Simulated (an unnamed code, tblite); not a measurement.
Series CdX2: gap (eV) at several levels, gas phase, relaxed structures; the unnamed code, xTB through tblite. Core potentials for Cd, I in the def2 sets, no spin–orbit coupling. A dash marks a value that wasn't run or was left out as unsound. The structures are stationary points that may keep the symmetry of their start.

| species | state | geometry | GFN1-xTB | GFN2-xTB | revPBE-D4/def2-TZVP | r2SCAN-D4/def2-TZVP | r2SCANh-D4/def2-TZVP |
| --- | --- | --- | --- | --- | --- | --- | --- |
| CdI2 | singlet | PBE0-D4/def2-TZVP | 4.53 | 5.17 | 3.51 | 3.93 | 4.61 |
| CdF2 | singlet | PBE0-D4/def2-TZVP | 3.30 | 3.70 | – | 5.45 | 6.52 |
| CdH2 | singlet | PBE-D4/def2-TZVP | 7.39 | 7.52 | 5.33 | 5.99 | 6.61 |
| CdCl2 | singlet | PBE0-D4/def2-TZVP | 4.77 | 4.08 | 4.50 | 5.01 | – |
| Cd(OH)2 (CdO2H2) | singlet | PBE0-D4/def2-TZVP | 4.33 | 3.77 | 4.20 | 4.78 | – |
| Cd(CN)2 (CdC2N2) | singlet | r2SCAN-D4/def2-SVP | 4.99 | 4.38 | 5.52 | 6.10 | 6.89 |
| Cd(NH2)2 (CdN2H4) | singlet | r2SCAN-D4/def2-TZVP | 3.34 | 3.28 | 3.99 | 4.53 | – |
| CdMe2 (C2H6Cd) | singlet | PBE0-D4/def2-TZVP | 4.52 | 4.54 | 5.10 | 5.61 | 6.24 |
| Cd(vinyl)2 (C4H6Cd) | singlet | PBE0-D4/def2-SVP | 3.72 | 3.61 | – | 4.87 | 5.60 |
| Cd(OMe)2 (C2H6CdO2) | singlet | B3LYP-D4/def2-SVP | 3.45 | 2.85 | 3.17 | 3.64 | 4.54 |

(1) Estimate the column for PBE0-D4/def2-SVP.

(1) CdI2 5.32; CdF2 7.46; CdH2 7.05; CdCl2 6.63; Cd(OH)2 (CdO2H2) 6.58; Cd(CN)2 (CdC2N2) 7.81; Cd(NH2)2 (CdN2H4) 6.03; CdMe2 (C2H6Cd) 6.83; Cd(vinyl)2 (C4H6Cd) 6.46; Cd(OMe)2 (C2H6CdO2) 5.50.

Over the 5 species that have every level, the mean is 4.97 at GFN1-xTB, 4.89 at GFN2-xTB, 4.53 at revPBE-D4/def2-TZVP, 5.06 at r2SCAN-D4/def2-TZVP, 5.78 at r2SCANh-D4/def2-TZVP, 6.50 at PBE0-D4/def2-SVP. Orbital gaps grow with the share of exact exchange and aren't one observable across functionals.

Run times: PBE0-D4/def2-SVP relaxation in the unnamed code (11 atoms), 36 s on 4 threads. Each time covers all that its run computed. The hosts were shared with other jobs. The unnamed code was a development build.
